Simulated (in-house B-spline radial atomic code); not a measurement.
Successive ionisation energies of polonium; each step leads to the configuration of the next row (after the last: [Kr] 4d10 4f1). Dirac energy differences include first-order Breit, QED and recoil terms. NIST's values go from ground level to ground level; the uncertainty of those that are theory runs from under 0.1 % in few-electron ions to several per cent in heavy many-electron ones. Computed with a B-spline radial code for spherical atoms: Dirac-Hartree-Fock, average of the configuration, finite nuclei.

| ion | configuration | ionisation energy (eV) | tabulated value (eV) | tabulated kind | computed minus tabulated (eV) | highest orbital | largest mean radius (bohr) |
| --- | --- | --- | --- | --- | --- | --- | --- |
| Po25+ | [Kr] 4d10 4f13 | 837.1 | 800 | tabulated theory | 37.1 | 4f7/2 | 0.40652 |
| Po26+ | [Kr] 4d10 4f12 | ? | ? | tabulated theory | ? | ? | ? |
| Po27+ | [Kr] 4d10 4f11 | 944.3 | 930 | tabulated theory | 14.3 | 4f7/2 | 0.40067 |
| Po28+ | [Kr] 4d10 4f10 | 999.7 | 990 | tabulated theory | 9.7 | 4f7/2 | 0.39776 |
| Po29+ | [Kr] 4d10 4f9 | ? | ? | tabulated theory | ? | ? | ? |
| Po30+ | [Kr] 4d10 4f8 | 1113.6 | 1120 | tabulated theory | -6.4 | 4f7/2 | 0.39195 |
| Po31+ | [Kr] 4d10 4f7 | 1172.2 | 1180 | tabulated theory | -7.8 | 4f7/2 | 0.38907 |
| Po32+ | [Kr] 4d10 4f6 | 1232.0 | 1250 | tabulated theory | -18.0 | 4f7/2 | 0.38621 |
| Po33+ | [Kr] 4d10 4f5 | 1292.7 | 1320 | tabulated theory | -27.3 | 4f7/2 | 0.38336 |
| Po34+ | [Kr] 4d10 4f4 | ? | ? | tabulated theory | ? | ? | ? |
| Po35+ | [Kr] 4d10 4f3 | 1417.5 | 1440 | tabulated theory | -22.5 | 4f7/2 | 0.37774 |
| Po36+ | [Kr] 4d10 4f2 | 1481.5 | 1510 | tabulated theory | -28.5 | 4f7/2 | 0.37496 |

**Question.** Fill in the row of Po26+.

**Answer.** ionisation energy (eV): 890.2; tabulated value (eV): 870; computed minus tabulated (eV): 20.2; highest orbital: 4f7/2; largest mean radius (bohr): 0.40359.

**Question.** Fill in the row of Po29+.

**Answer.** ionisation energy (eV): 1056.1; tabulated value (eV): 1060; computed minus tabulated (eV): -3.9; highest orbital: 4f7/2; largest mean radius (bohr): 0.39485.

**Question.** Fill in the row of Po34+.

**Answer.** ionisation energy (eV): 1354.6; tabulated value (eV): 1380; computed minus tabulated (eV): -25.4; highest orbital: 4f7/2; largest mean radius (bohr): 0.38054.

Where a p, d or f electron is removed, the computed value is a mean over both j, so part of the spin-orbit splitting enters the gap to the tabulated one, beside averaging over terms, missing correlation and the tabulated value's own uncertainty.

Time and hardware: 13 timed runs behind this took 0.67 to 1.5 s of wall time each (median 0.93 s), on one thread (processor not recorded).
